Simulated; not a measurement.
A nudged elastic band was laid between two geometries of C$_{2}$H$_{7}$BN$_{2}$ (12 atoms, charge 0, multiplicity 1).

Computed with RKS PBE0-D4/def2-SVP.

```json
{"movable images": "9", "climbing image": "yes", "spring": "5.0 eV/Å²", "optimiser": "quadratic models (default)", "start path": "through a guess of the saddle point", "force threshold": "0.05 eV/Å", "iteration limit": "60", "end points": "relaxed"}
```

First end point:

```xyz
12
Properties=species:S:1:pos:R:3
C -1.307 0.648 1.011
C -0.101 0.702 0.103
N 1.148 0.084 0.586
B 0.633 -0.495 -0.558
N 0.826 -1.445 -1.556
H -2.232 0.849 0.446
H -1.248 1.396 1.821
H -1.404 -0.344 1.477
H 0.014 1.681 -0.397
H 1.968 0.533 0.970
H 1.642 -2.039 -1.599
H 0.138 -1.627 -2.272
```

Last end point:

```xyz
12
Properties=species:S:1:pos:R:3
C -1.497 0.745 0.975
C -0.228 0.943 0.180
N 1.091 0.492 0.813
B 0.715 -0.151 -0.277
N 1.310 -1.324 -1.099
H -2.395 0.890 0.350
H -1.558 1.468 1.809
H -1.546 -0.265 1.411
H -0.194 1.950 -0.276
H 2.186 -1.618 -0.650
H 1.515 -1.055 -2.065
H 0.679 -2.129 -1.136
```

Problem. What changes between the two ends?

Solution. Bonds broken: N3–H10. Bonds formed: N5–H10.

Problem. Give the energies along the band, and the barrier.

Solution. It converged. The highest image is number 8 of 0 to 10, 3.56 eV above the first end and 0.97 eV above the last; the last end lies 2.59 eV above the first. The profile has 2 maxima (images 2, 8) with wells between them (image 5): this band takes more than one step, which may be the mechanism or a detour left from its start path. Neighbouring images differ by up to 2.1 eV, so the band resolves the path poorly. A vibrational analysis at the climbing image gives one clearly imaginary mode, 1612i cm⁻¹: a first-order saddle point. The orbitals stay closed-shell, which can raise the energy where a bond breaks towards radicals; this wasn't checked here.

```json
{"image": "0", "path coordinate (Å)": "0.00", "energy (eV)": "0.00", "N3–H10 (Å)": "1.01", "N5–H10 (Å)": "3.41"}
{"image": "1", "path coordinate (Å)": "0.82", "energy (eV)": "0.26", "N3–H10 (Å)": "1.01", "N5–H10 (Å)": "3.49"}
{"image": "2", "path coordinate (Å)": "1.65", "energy (eV)": "0.66", "N3–H10 (Å)": "1.01", "N5–H10 (Å)": "3.55"}
{"image": "3", "path coordinate (Å)": "2.47", "energy (eV)": "0.52", "N3–H10 (Å)": "1.01", "N5–H10 (Å)": "3.53"}
{"image": "4", "path coordinate (Å)": "3.29", "energy (eV)": "0.09", "N3–H10 (Å)": "1.01", "N5–H10 (Å)": "3.47"}
{"image": "5", "path coordinate (Å)": "4.11", "energy (eV)": "0.01", "N3–H10 (Å)": "1.01", "N5–H10 (Å)": "3.28"}
{"image": "6", "path coordinate (Å)": "4.94", "energy (eV)": "0.36", "N3–H10 (Å)": "1.02", "N5–H10 (Å)": "2.80"}
{"image": "7", "path coordinate (Å)": "5.76", "energy (eV)": "1.46", "N3–H10 (Å)": "1.05", "N5–H10 (Å)": "2.11"}
{"image": "8", "path coordinate (Å)": "6.58", "energy (eV)": "3.56", "N3–H10 (Å)": "1.47", "N5–H10 (Å)": "1.25"}
{"image": "9", "path coordinate (Å)": "7.49", "energy (eV)": "2.74", "N3–H10 (Å)": "2.38", "N5–H10 (Å)": "1.03"}
{"image": "10", "path coordinate (Å)": "8.40", "energy (eV)": "2.59", "N3–H10 (Å)": "2.79", "N5–H10 (Å)": "1.03"}
```

Problem. What is the geometry of the highest image?

Solution. 
```xyz
12
Properties=species:S:1:pos:R:3
C -1.476 0.842 1.024
C -0.232 0.756 0.176
N 0.911 -0.080 0.714
B 0.319 -0.529 -0.421
N 1.327 -1.335 -1.253
H -2.325 1.227 0.435
H -1.322 1.524 1.877
H -1.756 -0.144 1.425
H 0.052 1.743 -0.233
H 1.791 -0.691 -0.287
H 1.523 -1.015 -2.199
H 1.265 -2.352 -1.224
```

Run time: 2.6 min on 2 threads of AMD EPYC 9R45 96-Core Processor (Zen 5), with other jobs on the host, peak memory 0.24 GiB.
